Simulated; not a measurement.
Reactions of `NC(O)(F)O[SiH3]`.

Computed with an electronic-structure code on PBE0-D4/def2-TZVP structures; ΔE is electronic, products minus reactants. CCSD(T)/CBS is the MP2 limit (def2-TZVPP, def2-QZVPP) plus CCSD(T) − MP2 in def2-TZVPP, frozen cores. This one scheme is used for every species. DFT in def2-TZVPP. One conformer a species, not always the lowest.

```json
{"reaction": "`NC(O)(F)O[SiH3]` + `COB(C)O` → `COB(C)O[SiH3]` + `NC(O)(O)F`", "MP2/CBS(def2) (kJ/mol)": "-6", "ωB97M-V (kJ/mol)": "-5"}
{"reaction": "`NC(O)(F)O[SiH3]` + `COCO` → `OCOC[SiH3]` + `NC(O)(O)F`", "MP2/CBS(def2) (kJ/mol)": "107", "ωB97M-V (kJ/mol)": "101"}
{"reaction": "`NC(O)(F)O[SiH3]` + `[OH][Al]([Cl])[Cl]` → `[SiH3][O][Al]([Cl])[Cl]` + `NC(O)(O)F`", "MP2/CBS(def2) (kJ/mol)": "-25", "ωB97M-V (kJ/mol)": "-25"}
{"reaction": "`NC(O)(F)O[SiH3]` + `C=N` → `C=NC(N)(O)F` + `O[SiH3]`", "MP2/CBS(def2) (kJ/mol)": "-8", "ωB97M-V (kJ/mol)": "2"}
{"reaction": "`NC(O)(F)O[SiH3]` + `O[Si](Cl)(Cl)Cl` → `[SiH3]O[Si](Cl)(Cl)Cl` + `NC(O)(O)F`", "MP2/CBS(def2) (kJ/mol)": "-24", "ωB97M-V (kJ/mol)": "-23"}
{"reaction": "`NC(O)(F)O[SiH3]` + `[OH][Al]([SH])[SH]` → `[SiH3][O][Al]([SH])[SH]` + `NC(O)(O)F`", "MP2/CBS(def2) (kJ/mol)": "-28", "ωB97M-V (kJ/mol)": "-28"}
```

Task: Give the CCSD(T)/CBS values in the same order. (An estimate is asked.)

Result: The calculation gave: -7, 103, -26, -3, -24, -29 kJ/mol.

Largest T1 diagnostic: 0.012, for `C=NC(N)(O)F`.

Wall-clock times of runs on species here: PBE0-D4/def2-TZVP vibrational analysis (10 runs), 11 s to 3.2 min each. They ran on 2 to 4 threads of various AMD EPYC and Arm Neoverse processors (where recorded), plus one NVIDIA H100 GPU for one of the runs. Some shared hosts and GPUs; development build.
